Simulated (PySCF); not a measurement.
Structure problem from calculated spectra and properties.

Elements present: C, H and O. Monoisotopic mass: 148.0888 u.

| Property | Result |
| --- | --- |
| 13C NMR | chemical shifts (computed TMS as zero) by class: 163.0 (1 C), 151.5 (1 C), 137.1 (1 C), 133.0 (1 C), 121.7 (1 C), 110.0 (1 C), 55.7 (1 C), 37.2 (1 C), 33.1 (1 C), 28.6 (1 C) ppm [GIAO PBE0/pcSseg-1] |
| NMR, other nuclei | isotropic shieldings of nuclei other than C and H, by class: 234 (1 O) ppm [GIAO PBE0/pcSseg-1] |
| Dipole | 0.93 D [PBE0/pcSseg-1] |
| Rotational structure | rotational constants A, B, C: 1.844, 0.975, 0.651 GHz [GFN2-xTB] |
| 1H NMR | chemical shifts (computed TMS as zero) by class: 7.41 (1 H), 7.17 (1 H), 6.59 (1 H), 3.98 (3 H), 3.05 (2 H), 3.01 (2 H), 2.09 (2 H) ppm [GIAO PBE0/pcSseg-1] |

Gas-phase values; electronic properties from PySCF, density fitting. Levels stand in brackets. The structure is a single GFN2-xTB conformer in the gas phase; no vibrational or solvent corrections. NMR values are class means; diastereotopic atoms form classes of their own.

Q: Which formula fits the mass and the elements?

A: C10H12O (calculated 148.0888). No other formula that holds each of these elements comes within 0.0003 u with a fitting electron parity and a possible valence count.

Q: What is the compound? Reason from the data.

A: Numbering: `[CH3:1][O:2][c:3]1[cH:4][cH:5][cH:6][c:7]2[c:8]1[CH2:9][CH2:10][CH2:11]2`. Its formula, C10H12O, gives 5 degrees of unsaturation: 2 rings and 3 π bonds in the structure found (Kekulé form). 10 carbons fall into 10 classes; from least to most shielded: aromatic carbon bearing oxygen [C3] (163.0 ppm), substituted aromatic carbon [C7] (151.5 ppm), substituted aromatic carbon [C8] (137.1 ppm), aromatic CH carbon [C5] (133.0 ppm), aromatic CH carbon [C6] (121.7 ppm), aromatic CH carbon [C4] (110.0 ppm), methoxy carbon [C1] (55.7 ppm), benzylic-type carbon [C11] (37.2 ppm), benzylic-type carbon [C9] (33.1 ppm), ring CH2 carbon [C10] (28.6 ppm). Hydrogen classes from least to most shielded: 1 H on an aromatic CH carbon, C5 (7.41 ppm), 1 H on an aromatic CH carbon, C6 (7.17 ppm), 1 H on an aromatic CH carbon, C4 (6.59 ppm), 3 H on a methoxy carbon, C1 (3.98 ppm, a mean of values up to 0.5 ppm apart in this geometry), 2 H on a benzylic-type carbon, C11 (3.05 ppm), 2 H on a benzylic-type carbon, C9 (3.01 ppm), 2 H on a ring CH2 carbon, C10 (2.09 ppm). The other shieldings belong to: 234 ppm, aryl ether oxygen [O2]. The optimised geometry has point group C1 and is an asymmetric top. Structure: `COc1cccc2c1CCC2`. Computed isomers that give other values at the same levels: `CC(C)C(=O)c1ccccc1` (13C chemical shifts (computed TMS as zero) by class: 208.0 (1 C), 139.0 (1 C), 138.9 (1 C), 135.6 (2 C), 134.0 (2 C), 39.1 (1 C), 21.6 (2 C) ppm); `CCCC(=O)c1ccccc1` (13C chemical shifts (computed TMS as zero) by class: 203.1 (1 C), 140.4 (1 C), 138.9 (1 C), 134.7 (2 C), 133.8 (2 C), 45.0 (1 C), 21.4 (1 C), 15.9 (1 C) ppm); `Cc1cc(C)c(C=O)c(C)c1` (13C chemical shifts (computed TMS as zero) by class: 196.1 (1 C), 150.9 (1 C), 150.3 (2 C), 135.3 (2 C), 131.0 (1 C), 24.9 (2 C), 24.3 (1 C) ppm). The assignments are read from this structure; whether some other isomer fits the data as well wasn't checked.

Timing: 4 timed runs behind this (PBE0/pcSseg-1 NMR shielding; inputs of 23 atoms) needed 42 to 86 s of wall time each, on one thread (processor not recorded).
